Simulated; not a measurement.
Reactions of C$_{3}$H$_{2}$O$_{2}$, SMILES `C#CC(=O)O`.

Computed with an electronic-structure code on PBE0-D4/def2-TZVP structures; ΔE is electronic, products minus reactants. CCSD(T)/CBS adds triple-zeta CCSD(T) − MP2 to the extrapolated MP2 energy (def2 sets, frozen cores). This one scheme is used for every species. One conformer a species, not always the lowest.

```json
{"reaction": "`C#CC(=O)O` + H₂O → `O=C(O)O` + `C#C`", "CCSD/CBS(def2) (eV)": "-0.27", "CCSD(T)/CBS(def2) (eV)": "-0.23"}
{"reaction": "`C#CC(=O)O` + `C=COC` → `C#CCOC=C` + `O=CO`", "CCSD/CBS(def2) (eV)": "0.00", "CCSD(T)/CBS(def2) (eV)": "0.02"}
{"reaction": "`C#CC(=O)O` + `C=C` → `C#CC=C` + `O=CO`", "CCSD/CBS(def2) (eV)": "-0.22", "CCSD(T)/CBS(def2) (eV)": "-0.22"}
{"reaction": "`C#CC(=O)O` + `O[SiH2][SiH3]` → `O=C(O)O[SiH2][SiH3]` + `C#C`", "CCSD/CBS(def2) (eV)": "-0.31", "CCSD(T)/CBS(def2) (eV)": "-0.29"}
```

Largest T1 diagnostic: 0.016, for `C#CC(=O)O`.

Wall-clock times of runs on species here: PBE0-D4/def2-TZVP vibrational analysis (10 runs), 0.8 s to 2.8 min each. They ran on 2 to 4 threads of various AMD EPYC and Arm Neoverse processors (where recorded). Some shared hosts; development build.
